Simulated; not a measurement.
Ba I, configuration [Kr] 4d10 5s1.75 5p6 6s2 5d0.25 (fractional occupations, a model configuration). All-electron calculation, scalar-relativistic Kohn-Sham, HCTH/407, spin-polarised, spherical densities, point nucleus; open shells are filled with parallel spins first (spin-orbit coupling, left out, can overturn this in heavy ions). Program: a radial shooting solver on a logarithmic mesh with Libxc functionals.

Local quantities along the radius. ELF = 1/(1 + alpha^2) is the electron localisation function; alpha = (tau - tau_W)/tau_unif compares the Pauli kinetic energy density with that of the uniform gas (summed over spins); r v_xc is r times the local exchange-correlation potential of spin up (hartree bohr); s = |grad rho|/(2 (3 pi^2)^(1/3) rho^(4/3)) is the reduced gradient. tau is taken from the large components.

r (bohr)     ELF    alpha    r v_xc       s
0.0008972  0.999  0.02384  -0.04928  0.8524
0.001236   0.999  0.02389  -0.06535  0.7267
0.001702   0.999  0.02473  -0.08944  0.6384
0.002343   0.999  0.02666   -0.1215  0.5791
0.003227   0.999  0.03023   -0.1624  0.5430
0.004444   0.999  0.03656   -0.2133  0.5269
0.00612    0.998  0.04802   -0.2745  0.5296
0.008428   0.995  0.07020   -0.3443  0.5519
0.01161    0.986   0.1177   -0.4179  0.5962
0.01598    0.949   0.2329   -0.4848  0.6615
0.02201    0.778   0.5345   -0.5268  0.7219
0.03031    0.426    1.161   -0.5404  0.6660
0.04174    0.337    1.403   -0.6259  0.4091
0.05749    0.590   0.8340   -0.7714  0.2816
0.07917    0.749   0.5787   -0.9098  0.3832
0.109      0.555   0.8958   -0.9548  0.5084
0.1489     0.331    1.422   -0.9867  0.3376
0.2051     0.633   0.7608    -1.180  0.2369
0.2825     0.742   0.5893    -1.278  0.4900
0.389      0.259    1.693    -1.034  0.6536
0.5357     0.493    1.014    -1.197  0.1765
0.7377     0.759   0.5639    -1.364  0.4473
1.016      0.385    1.263    -1.125  0.7459
1.399      0.392    1.245    -1.052  0.5067
1.927      0.741   0.5907    -1.077  0.7215
2.653      0.320    1.456   -0.8189   1.220
3.654      0.176    2.161   -0.7052  0.9515
5.032      0.834   0.4454   -0.7231   1.200
6.929      0.955   0.2164   -0.5482   2.231
9.543      0.815   0.4760   -0.6202   5.928
13.14      0.051    4.295   0.01919   24.73

On this mesh the ELF has minima near r = 0.036, 0.15, 0.46, 1.2, 3.1 bohr, which separate the shells, and maxima near 0.079 (0.75), 0.24 (0.75), 0.74 (0.76), 1.9 (0.74), 6.9 (0.96).

Time and hardware: the calculation behind this needed 0.3 s on one thread of Arm Neoverse V2. The host was shared with other jobs.
